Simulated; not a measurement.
Reactions of AlBrH2S, SMILES `[SH][AlH][Br]`.

Isolated molecules relaxed with PBE0-D4/def2-TZVP; ΔE leaves out vibrations. CBS: MP2 limit from def2 TZ/QZ plus the TZ coupled-cluster correction, frozen cores. This one scheme is used for every species, atoms too. Open shells (•) are unrestricted, without spin–orbit coupling. Bonds to Br, Zn are less sure, by a few kJ/mol each and by 10 to 20 or more in all where they break to atoms, as the def2 sets lack core-valence functions. Scalar relativity is left out up to krypton. Each species was taken in one conformer, which may not be the lowest.

Question: Order these by ΔE at CCSD(T)/CBS, lowest first. (Estimate.)
A. `[SH][AlH][Br]` + H–F → `[F][AlH][Br]` + H₂S
B. `[SH][AlH][Br]` + `[OH]`• → `[SH][Al][Br]`• + H₂O
C. `[SH][AlH][Br]` + `[SiH3]`• → `[SH][Al][Br]`• + SiH₄
D. `[SH][AlH][Br]` + `CC[CH2][ZnH]` → `C[CH2][AlH][Br]` + `S[CH2][ZnH]`
E. `[SH][AlH][Br]` + H₂S → `[SH][AlH][SH]` + HBr
F. `[SH][AlH][Br]` + NH₃ → `[NH2][AlH][Br]` + H₂S
G. `[SH][AlH][Br]` → `[SH][Al][Br]`• + H•

Answer: B (-1.70 eV), A (-0.68 eV), C (-0.43 eV), F (+0.21 eV), E (+0.53 eV), D (+1.34 eV), G (+3.79 eV).

Largest T1 diagnostic: 0.015, for `[SiH3]`•.

Wall times of runs on species here (2 to 12 atoms): PBE0-D4/def2-TZVP relaxation (16 runs), 0.6 to 73 s each; PBE0-D4/def2-TZVP vibrational analysis (15 runs), 0.8 s to 2.8 min each. They ran on 2 to 4 threads of AMD EPYC 7R13 or Arm Neoverse V1 (where recorded). Some hosts were shared with other jobs. The program was a development build.
